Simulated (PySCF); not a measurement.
## Substituent chemical shifts

Parent skeleton `[CH2:1]1[CH2:2][SiH2:3][O:4][SiH2:5]1`; one hydrogen on atom 3 is replaced by X. Hydrogens on one atom are averaged.

PySCF calculation with shieldings: GIAO PBE0/pcSseg-1 and GFN2-xTB geometry; non-relativistic, fast rotation and ring inversion assumed for equivalent nuclei, gas phase, one computed conformer.

References, each an isolated molecule treated in the same way: TMS for $^{13}$C (186.93 ppm), $^{29}$Si (349.16 ppm), $^{1}$H (31.72 ppm); $^{17}$O (336.08 ppm) against H2O.

Parent (X = H): C1 9.1, C2 9.1, Si3 -2.8, O4 32.2, Si5 -2.8, H(C1) 1.12, H(C2) 1.12, H(Si3) 5.10, H(Si5) 5.10 ppm. Effects are Δδ = δ(X) − δ(H), positive for deshielding.

Known members:
```csv
X,C1,C2,Si3,O4,Si5,H(C1),H(C2),H(Si3),H(Si5)
ethynyl,+0.7,+3.5,-13.3,+17.4,-1.3,-0.01,+0.08,+0.02,+0.01
CONH2,-0.1,+1.5,-12.6,+13.1,+1.6,+0.08,+0.07,-0.29,+0.06
C(S)CH3,+0.2,+2.5,-14.6,+22.1,+1.5,+0.05,-0.10,-0.24,+0.17
2-thienyl,-0.7,+3.9,+3.3,+9.2,+0.2,-0.01,+0.03,+0.64,+0.12
COOH,+0.4,+2.4,-5.4,+13.3,+2.8,+0.04,+0.13,-0.13,+0.09
```

Four more derivatives gave (Δδ, ppm):
| compound | C1 | C2 | Si3 | O4 | Si5 | H(C1) | H(C2) | H(Si3) | H(Si5) |
| --- | --- | --- | --- | --- | --- | --- | --- | --- | --- |
| 1 | -0.6 | +2.8 | -15.5 | +18.5 | -1.5 | +0.03 | -0.07 | +0.09 | -0.03 |
| 2 | +1.2 | +2.9 | -0.7 | +27.6 | -1.8 | +0.07 | -0.07 | +0.22 | +0.11 |
| 3 | +0.3 | +1.5 | -2.4 | +11.7 | +0.6 | +0.02 | -0.08 | -0.14 | +0.07 |
| 4 | +0.4 | +1.6 | +24.8 | +17.5 | -2.3 | -0.02 | -0.08 | -0.69 | +0.00 |

Their substituents are CH=NMe, N=CH2, cPr, propynyl. Which is which?

Answers

1: X = propynyl (CC#C[Si@@H]1CC[SiH2]O1); 2: X = N=CH2 (C=N[Si@H]1CC[SiH2]O1); 3: X = CH=NMe (C/N=C/[Si@H]1CC[SiH2]O1); 4: X = cPr (C1C[Si@H](C2CC2)O[SiH2]1).

Experimental scales use liquid or dissolved standards, which lie at an offset from isolated H2O (liquid H2O: subtract about 36 ppm).

Time and hardware: 10 timed runs behind this (PBE0/pcSseg-1 NMR shielding; inputs of 13 to 20 atoms) took 21 to 82 s of wall time each (median 61 s), on one thread of various Arm Neoverse and Intel Xeon processors (where recorded). Some hosts were shared with other jobs.
